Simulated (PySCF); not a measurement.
The aim was a calculation of CH6SeSi (SMILES C[SiH2][SeH]), singlet, geometry from GFN2-xTB with CASSCF(10,8)/6-31G in PySCF.

Here is a job for PySCF.
```python
from pyscf import gto, scf, mcscf
import numpy

mol = gto.Mole()
mol.atom = '''
    Si   -0.966863    0.736661    0.349138
    C    -2.267131   -0.642804    0.373701
    Se    1.054549   -0.157923   -0.285683
    H    -1.228497    1.746522   -0.670433
    H    -0.792974    1.329222    1.674949
    H    -2.025222   -1.401960    1.113221
    H    -3.246160   -0.243037    0.616497
    H    -2.336314   -1.133144   -0.593753
    H     0.913377   -1.384668    0.442587
'''
mol.basis = '6-31g'
mol.charge = 0
mol.spin = 0
mol.verbose = 4
mol.build()

mf = scf.RHF(mol)
mf.kernel()
mc = mcscf.CASSCF(mf, 8, 11)
mc.fix_spin_(ss=0.0)
mc.kernel()
occ = numpy.linalg.eigvalsh(mc.fcisolver.make_rdm1(mc.ci, mc.ncas, mc.nelecas))[::-1]
ss = mc.fcisolver.spin_square(mc.ci, mc.ncas, mc.nelecas)[0]
print('natural occupations', occ.round(4), ' <S^2>', round(ss, 4))
```

Output, abridged:

```
******** <class 'pyscf.scf.hf.RHF'> ********
method = RHF
initial guess = minao
damping factor = 0
level_shift factor = 0
DIIS = <class 'pyscf.scf.diis.CDIIS'>
diis_start_cycle = 1
diis_space = 8
diis_damp = 0
SCF conv_tol = 1e-09
SCF conv_tol_grad = None
SCF max_cycles = 50
direct_scf = True
direct_scf_tol = 1e-13
Set gradient conv threshold to 3.16228e-05
Initial guess from minao.
init E= -2728.86612448703
  HOMO = -0.283802089682296  LUMO = 0.0751507705490062  gap/eV = 9.76760
cycle= 1 E= -2729.67366241988  delta_E= -0.808  |g|= 0.303  |ddm|= 2.48
  HOMO = -0.321738918870858  LUMO = 0.109878021162033  gap/eV = 11.74490
cycle= 2 E= -2729.70662546326  delta_E= -0.033  |g|= 0.121  |ddm|= 0.715
  HOMO = -0.345616922809581  LUMO = 0.118505532780677  gap/eV = 12.62942
cycle= 3 E= -2729.70922502986  delta_E= -0.0026  |g|= 0.0294  |ddm|= 0.152
  HOMO = -0.344546983353779  LUMO = 0.121802224935195  gap/eV = 12.69001
cycle= 4 E= -2729.70948317831  delta_E= -0.000258  |g|= 0.00469  |ddm|= 0.0591
  HOMO = -0.34375876547803  LUMO = 0.121472767011664  gap/eV = 12.65959
cycle= 5 E= -2729.70949828764  delta_E= -1.51e-05  |g|= 0.00104  |ddm|= 0.0162
  HOMO = -0.3441120542522  LUMO = 0.12148614031406  gap/eV = 12.66957
cycle= 6 E= -2729.70949928068  delta_E= -9.93e-07  |g|= 0.000263  |ddm|= 0.00436
  HOMO = -0.34411803730825  LUMO = 0.121490781322108  gap/eV = 12.66986
cycle= 7 E= -2729.70949935341  delta_E= -7.27e-08  |g|= 7.97e-05  |ddm|= 0.00119
  HOMO = -0.344123759887156  LUMO = 0.121490312334776  gap/eV = 12.67000
cycle= 8 E= -2729.70949935773  delta_E= -4.32e-09  |g|= 2.07e-05  |ddm|= 0.000267
  HOMO = -0.34412817953963  LUMO = 0.121491478931537  gap/eV = 12.67016
cycle= 9 E= -2729.70949935802  delta_E= -2.94e-10  |g|= 3.17e-06  |ddm|= 7.3e-05
  HOMO = -0.344128415128612  LUMO = 0.121491337820285  gap/eV = 12.67016
Extra cycle  E= -2729.70949935804  delta_E= -1.14e-11  |g|= 1.31e-06  |ddm|= 9.89e-06
converged SCF energy = -2729.70949935804
Traceback (most recent call last):
  File "input.py", line 26, in <module>
  File "site-packages/pyscf/mcscf/mc1step.py", line 870, in kernel
  File "site-packages/pyscf/mcscf/casci.py", line 875, in check_sanity
  File "site-packages/pyscf/mcscf/casci.py", line 825, in ncore
AssertionError
```

Q: Why isn't this the intended calculation, and what should change?

A: The active electrons leave an odd number for the core. The run stops with an error: `AssertionError`. Mend: 10 active electrons.
```diff
 mf.kernel()
-mc = mcscf.CASSCF(mf, 8, 11)
+mc = mcscf.CASSCF(mf, 8, 10)
 mc.fix_spin_(ss=0.0)
```
The mended run converges to -2729.75426 Eh.
